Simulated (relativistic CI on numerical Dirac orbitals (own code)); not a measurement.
Line list: Forbidden lines, Ac66+

Computed by Dirac-Coulomb-Breit CI, KLI orbitals optimised for each configuration, a model potential for QED, unscaled Slater integrals (own radial code, finite nucleus).

Configuration list (outside the closed core [Ne]): 3s2.3p6.3d5, 3s2.3p5.3d6, 3s2.3p4.3d7, 3s.3p6.3d6, 3p6.3d7, 3s.3p5.3d7, 3s2.3p6.3d4.4s, 3s2.3p6.3d4.4p, 3s2.3p4.3d6.4s, 3s2.3p5.3d5.4s, 3s2.3p6.3d4.4f, 3s2.3p6.3d3.4s2, 3s.3p6.3d5.4s. Levels of other configurations are missing.

| λ vac (Å) | Lower | Upper | Type | A (s⁻¹) | E lower (eV) | E upper (eV) |
| --- | --- | --- | --- | --- | --- | --- |
| 58.085 | 3s2.3p6.3d5 2D_5/2 [1] | 3s2.3p6.3d5 2D_3/2 [10] | M1 | 2.45e+06 | 0.000 | 213.454 |
| 65.299 | 3s2.3p6.3d5 4G_7/2 [3] | 3s2.3p6.3d5 4F_5/2 [22] | M1 | 1.77e+07 | 168.410 | 358.282 |
| 65.380 | 3s2.3p6.3d5 6S_5/2 [2] | 3s2.3p6.3d5 4P_3/2 [17] | M1 | 2.35e+07 | 154.524 | 344.159 |
| 65.725 | 3s2.3p6.3d5 2G_9/2 [6] | 3s2.3p6.3d5 2G_7/2 [23] | M1 | 1.22e+07 | 177.540 | 366.182 |
| 65.791 | 3s2.3p6.3d5 2D_5/2 [1] | 3s2.3p6.3d5 2F_7/2 [8] | M1 | 1.59e+06 | 0.000 | 188.451 |
| 66.393 | 3s2.3p6.3d5 4D_3/2 [5] | 3s2.3p6.3d5 4F_5/2 [22] | M1 | 1.01e+07 | 171.539 | 358.282 |
| 66.600 | 3s2.3p6.3d5 4D_3/2 [5] | 3s2.3p6.3d5 2D_3/2 [21] | M1 | 5.12e+06 | 171.539 | 357.701 |
| 67.753 | 3s2.3p6.3d5 4G_7/2 [3] | 3s2.3p6.3d5 2H_9/2 [19] | M1 | 7.86e+06 | 168.410 | 351.404 |
| 68.045 | 3s2.3p6.3d5 2H_11/2 [4] | 3s2.3p6.3d5 2H_9/2 [19] | M1 | 1.15e+07 | 169.194 | 351.404 |
| 69.526 | 3s2.3p6.3d5 6S_5/2 [2] | 3s2.3p6.3d5 4D_7/2 [13] | M1 | 1.51e+07 | 154.524 | 332.851 |
| 69.760 | 3s2.3p6.3d5 2F_7/2 [8] | 3s2.3p6.3d5 2G_7/2 [23] | M1 | 1.29e+07 | 188.451 | 366.182 |
| 69.991 | 3s2.3p6.3d5 2G_9/2 [6] | 3s2.3p6.3d5 2G_7/2 [20] | M1 | 1.10e+07 | 177.540 | 354.684 |
| 70.123 | 3s2.3p6.3d5 4G_7/2 [3] | 3s2.3p6.3d5 2F_5/2 [18] | M1 | 1.93e+07 | 168.410 | 345.219 |
| 70.798 | 3s2.3p6.3d5 2D_5/2 [7] | 3s2.3p6.3d5 4F_5/2 [22] | M1 | 2.00e+06 | 183.158 | 358.282 |
| 71.033 | 3s2.3p6.3d5 2D_5/2 [7] | 3s2.3p6.3d5 2D_3/2 [21] | M1 | 1.55e+07 | 183.158 | 357.701 |
| 71.311 | 3s2.3p6.3d5 2G_9/2 [6] | 3s2.3p6.3d5 2H_9/2 [19] | M1 | 3.37e+07 | 177.540 | 351.404 |
| 71.387 | 3s2.3p6.3d5 4D_3/2 [5] | 3s2.3p6.3d5 2F_5/2 [18] | M1 | 7.77e+06 | 171.539 | 345.219 |
| 71.825 | 3s2.3p6.3d5 4D_3/2 [5] | 3s2.3p6.3d5 4P_3/2 [17] | M1 | 4.72e+07 | 171.539 | 344.159 |
| 72.188 | 3s2.3p6.3d5 4D_3/2 [5] | 3s2.3p6.3d5 4D_1/2 [16] | M1 | 5.06e+07 | 171.539 | 343.291 |
| 72.278 | 3s2.3p6.3d5 2D_5/2 [1] | 3s2.3p6.3d5 4D_3/2 [5] | M1 | 5.16e+07 | 0.000 | 171.539 |
| 73.005 | 3s2.3p6.3d5 2F_7/2 [8] | 3s2.3p6.3d5 4F_5/2 [22] | M1 | 2.22e+07 | 188.451 | 358.282 |
| 73.393 | 3s2.3p6.3d5 2H_11/2 [4] | 3s2.3p6.3d5 2I_13/2 [15] | M1 | 7.62e+06 | 169.194 | 338.125 |
| 73.621 | 3s2.3p6.3d5 2D_5/2 [1] | 3s2.3p6.3d5 4G_7/2 [3] | M1 | 2.39e+07 | 0.000 | 168.410 |
| 74.313 | 3s2.3p6.3d5 4G_7/2 [3] | 3s2.3p6.3d5 4G_9/2 [14] | M1 | 2.17e+07 | 168.410 | 335.250 |
| 74.361 | 3s2.3p6.3d5 6S_5/2 [2] | 3s2.3p6.3d5 6S_5/2 [11] | M1 | 9.41e+07 | 154.524 | 321.257 |
| 74.585 | 3s2.3p6.3d5 2F_7/2 [8] | 3s2.3p6.3d5 2G_7/2 [20] | M1 | 6.26e+06 | 188.451 | 354.684 |
| 74.664 | 3s2.3p6.3d5 2H_11/2 [4] | 3s2.3p6.3d5 4G_9/2 [14] | M1 | 1.38e+07 | 169.194 | 335.250 |
| 75.397 | 3s2.3p6.3d5 4G_7/2 [3] | 3s2.3p6.3d5 4D_7/2 [13] | M1 | 2.16e+07 | 168.410 | 332.851 |
| 75.965 | 3s2.3p6.3d5 2H_11/2 [4] | 3s2.3p6.3d5 4G_11/2 [12] | M1 | 3.48e+07 | 169.194 | 332.405 |
| 76.086 | 3s2.3p6.3d5 2F_7/2 [8] | 3s2.3p6.3d5 2H_9/2 [19] | M1 | 5.71e+06 | 188.451 | 351.404 |
| 76.505 | 3s2.3p6.3d5 2D_5/2 [7] | 3s2.3p6.3d5 2F_5/2 [18] | M1 | 1.95e+07 | 183.158 | 345.219 |
| 77.008 | 3s2.3p6.3d5 2D_5/2 [7] | 3s2.3p6.3d5 4P_3/2 [17] | M1 | 1.70e+07 | 183.158 | 344.159 |
| 79.088 | 3s2.3p6.3d5 2F_7/2 [8] | 3s2.3p6.3d5 2F_5/2 [18] | M1 | 4.93e+06 | 188.451 | 345.219 |
| 79.830 | 3s2.3p6.3d5 2G_9/2 [6] | 3s2.3p6.3d5 4D_7/2 [13] | M1 | 1.36e+07 | 177.540 | 332.851 |
| 80.059 | 3s2.3p6.3d5 2G_9/2 [6] | 3s2.3p6.3d5 4G_11/2 [12] | M1 | 5.72e+06 | 177.540 | 332.405 |
| 80.236 | 3s2.3p6.3d5 2D_5/2 [1] | 3s2.3p6.3d5 6S_5/2 [2] | M1 | 5.63e+07 | 0.000 | 154.524 |
| 80.509 | 3s2.3p6.3d5 2S_1/2 [9] | 3s2.3p6.3d5 4P_3/2 [17] | M1 | 5.33e+06 | 190.158 | 344.159 |
| 80.965 | 3s2.3p6.3d5 2S_1/2 [9] | 3s2.3p6.3d5 4D_1/2 [16] | M1 | 1.92e+07 | 190.158 | 343.291 |
| 81.117 | 3s2.3p6.3d5 4G_7/2 [3] | 3s2.3p6.3d5 6S_5/2 [11] | M1 | 7.08e+06 | 168.410 | 321.257 |
| 82.812 | 3s2.3p6.3d5 4D_3/2 [5] | 3s2.3p6.3d5 6S_5/2 [11] | M1 | 2.77e+06 | 171.539 | 321.257 |
| 82.825 | 3s2.3p6.3d5 2D_5/2 [7] | 3s2.3p6.3d5 4D_7/2 [13] | M1 | 9.37e+06 | 183.158 | 332.851 |
| 84.458 | 3s2.3p6.3d5 2F_7/2 [8] | 3s2.3p6.3d5 4G_9/2 [14] | M1 | 4.44e+06 | 188.451 | 335.250 |
| 85.608 | 3s2.3p6.3d5 2D_3/2 [10] | 3s2.3p6.3d5 4F_5/2 [22] | M1 | 1.42e+07 | 213.454 | 358.282 |
| 94.095 | 3s2.3p6.3d5 2D_3/2 [10] | 3s2.3p6.3d5 2F_5/2 [18] | M1 | 2.91e+06 | 213.454 | 345.219 |
| 95.492 | 3s2.3p6.3d5 2D_3/2 [10] | 3s2.3p6.3d5 4D_1/2 [16] | M1 | 6.50e+06 | 213.454 | 343.291 |

Terms are leading LS components. Brackets give the number of a level in order of energy, since labels repeat. The list gives strong lines, with weight on those to low levels, among the lowest 200 of 2800 levels, so that lines to higher ones, which can be the strongest, are missing. Levels whose partners in the same complex of configurations lie outside the list can be far off, and so can their lines. Rates are taken at the computed energies, electric ones in the length gauge.

At this charge energies of transitions that change n are usually good to better than 1 %, and those within a shell (Δn = 0) to a few per cent.

Problem. From the table, what is the radiative lifetime of 3s2.3p6.3d5 4F_5/2?

Solution. The listed rates from this level add up to about 6.62e+07 s⁻¹, 99 % of its decay; with all channels τ = 1.50e-08 s.

LS names give the leading component of a level, which can be under half, so a name can repeat, a term be missing and a line seem to break the LS rules.

Run time: the calculation behind this needed 2 s of wall time on one thread (processor not recorded).
